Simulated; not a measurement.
The numbers below are computed, except where a source is named.
Zr2+, configuration [Ar] 3d10 4s2 4p5 4d2 5d1 (not the ground configuration).

Level of theory: scalar-relativistic Kohn-Sham, LDA (Slater exchange, Perdew-Wang correlation), spin-unpolarised, spherical densities, finite nucleus; Fermi nuclear charge, rms radius 4.2694 fm (a radial shooting solver on a logarithmic mesh with Libxc functionals).

Energy parts (Ry):
total: -7184.39974
kinetic: 7384.84286
electron-nucleus: -17241.14245
Hartree: 2890.14028
exchange-correlation: -218.24043

Orbitals (lengths in bohr, moments of r in powers of bohr; r(max) is where P^2 peaks):
| orbital | occ. | eigenvalue (Ry) | r(max) | <r^2> |
|---|---|---|---|---|
| 1s | 2 | -1310.086 | 0.02417 | 0.001857 |
| 2s | 2 | -183.1606 | 0.1371 | 0.03124 |
| 2p | 6 | -163.6750 | 0.1095 | 0.02458 |
| 3s | 2 | -31.50592 | 0.4087 | 0.2419 |
| 3p | 6 | -25.15603 | 0.4024 | 0.2494 |
| 3d | 10 | -14.69495 | 0.3466 | 0.2475 |
| 4s | 2 | -5.71472 | 1.069 | 1.615 |
| 4p | 5 | -4.05790 | 1.164 | 2.022 |
| 4d | 2 | -1.75628 | 1.483 | 3.901 |
| 5s | 0 | -1.46942 | 2.688 | 9.919 |
| 5p | 0 | -1.09733 | 3.175 | 13.96 |
| 5d | 1 | -0.63393 | 4.708 | 28.69 |
| 4f | 0 | -0.47845 | 4.515 | 29.03 |
| 6d | 0 | -0.31165 | 9.271 | 94.70 |

The highest occupied level is 5d at -8.625 eV. The configuration is held as typed, so some empty levels lie below it. The electron density at the nucleus is 7.575e+04 e/bohr^3 (large components only). Summed over all electrons, <r^2> = 54.50 bohr^2, which gives a Langevin (diamagnetic) susceptibility term of -43.2 x 10^-6 cm^3/mol. The density falls to 0.001 e/bohr^3 at r = 4.70 bohr.

The run behind this needed 0.11 s (wall time) on one thread (processor not recorded).
